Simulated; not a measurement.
C₄H₄CuN₃S⁺, that is Cu(IH)(NCS) with one electron fewer. Total charge 1; doublet. Geometry PBE-D4/def2-SVP, that of the neutral singlet; atoms count from 1.

```xyz
13

Cu    0.4916    0.9770   -1.1350
C    -0.0902   -0.1754    0.2064
N     0.5253   -1.2928    0.7029
C    -0.2059   -1.9093    1.7059
C    -1.3413   -1.1560    1.8621
N    -1.2410   -0.1213    0.9456
H     1.4274   -1.6161    0.3535
H     0.1284   -2.8147    2.2200
H    -2.1917   -1.2756    2.5392
H    -1.9357    0.6143    0.8158
N     1.0587    2.0968   -2.4405
C     1.4351    2.8393   -3.3075
S     1.9393    3.8338   -4.4683
```

(1) Estimate the Mulliken populations from the PBE0/def2-TZVP orbitals of the program.

(2) Where does the spin sit?

(3) And the Mayer bond orders between heavy atoms (over 0.3)?

Answers

(1) 
```
atom  charge (e)  spin (α − β)  d electrons
 Cu1       -0.16          0.11         9.70
  C2        0.17         -0.02            –
  N3       -0.19          0.01            –
  C4       -0.06          0.01            –
  C5       -0.06          0.01            –
  N6       -0.19          0.01            –
  H7        0.28          0.00            –
  H8        0.21          0.00            –
  H9        0.21          0.00            –
 H10        0.28          0.00            –
 N11        0.12          0.35            –
 C12        0.23         -0.18            –
 S13        0.17          0.70            –
```
Mulliken values depend strongly on the basis.

(2) Summed by element: Cu 0.11, C -0.17, N 0.36, H 0.00, S 0.70, of 1 unpaired in all. Largest on single atoms: S13 0.70, N11 0.35, C12 -0.18.

(3) Cu1–C2 0.86 (1.86 Å); Cu1–N11 0.97 (1.81 Å); C2–N3 1.32 (1.37 Å); C2–N6 1.32 (1.37 Å); N3–C4 1.18 (1.39 Å); C4–C5 1.66 (1.37 Å); C5–N6 1.18 (1.39 Å); N11–C12 2.10 (1.20 Å); C12–S13 1.70 (1.61 Å).
